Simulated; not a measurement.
Task: Species: Ra+. Configuration: [Rn] 7s0.5 7p0.5 (fractional occupations, a model configuration). Method: Dirac Kohn-Sham, BLYP, spin-unpolarised, spherical densities, finite nucleus; open shells fill j = l - 1/2 first; Fermi nuclear charge, rms radius 5.7211 fm; computed with a radial shooting solver on a logarithmic mesh with Libxc functionals. Some entries of the table are withheld. Estimate them.

| orbital | occ. | eigenvalue (Ry) | <r^2> (bohr^2) |
|---|---|---|---|
| 1s1/2 | 2 | -7637.605 | 0.0002965 |
| 2s1/2 | 2 | -1402.669 | 0.004399 |
| 2p1/2 | 2 | -1351.661 | 0.003055 |
| 2p3/2 | 4 | -1125.598 | 0.004226 |
| 3s1/2 | 2 | -348.1827 | 0.02844 |
| 3p1/2 | 2 | -324.7873 | 0.02565 |
| 3p3/2 | 4 | -273.3327 | 0.03185 |
| 3d3/2 | 4 | -235.2703 | (1) |
| 3d5/2 | 6 | -224.5978 | (2) |
| 4s1/2 | 2 | -85.70112 | 0.1336 |
| 4p1/2 | 2 | -75.26702 | 0.1340 |
| 4p3/2 | 4 | -62.16626 | 0.1629 |
| 4d3/2 | 4 | (3) | 0.1647 |
| 4d5/2 | 6 | (4) | 0.1742 |
| 4f5/2 | 6 | -20.70520 | 0.1749 |
| 4f7/2 | 8 | -20.10018 | 0.1799 |
| 5s1/2 | 2 | -18.15318 | 0.6000 |
| 5p1/2 | 2 | -14.26517 | 0.6628 |
| 5p3/2 | 4 | -11.38738 | 0.8106 |
| 5d3/2 | 4 | -5.73297 | (5) |
| 5d5/2 | 6 | -5.32479 | (6) |
| 6s1/2 | 2 | -2.98658 | 3.141 |
| 6p1/2 | 2 | -1.95544 | 4.105 |
| 6p3/2 | 4 | -1.53646 | 5.265 |
| 7s1/2 | 0.5 | -0.58528 | 20.46 |
| 7p1/2 | 0.5 | -0.39374 | (7) |
| 7p3/2 | 0 | -0.34458 | (8) |

Result: 
(1) 3d3/2 <r^2> (bohr^2): 0.02404
(2) 3d5/2 <r^2> (bohr^2): 0.02570
(3) 4d3/2 eigenvalue (Ry): -45.26478
(4) 4d5/2 eigenvalue (Ry): -42.83108
(5) 5d3/2 <r^2> (bohr^2): 1.093
(6) 5d5/2 <r^2> (bohr^2): 1.164
(7) 7p1/2 <r^2> (bohr^2): 30.87
(8) 7p3/2 <r^2> (bohr^2): 37.82

Timing: the run behind this needed 0.25 s of wall time on one thread (processor not recorded).
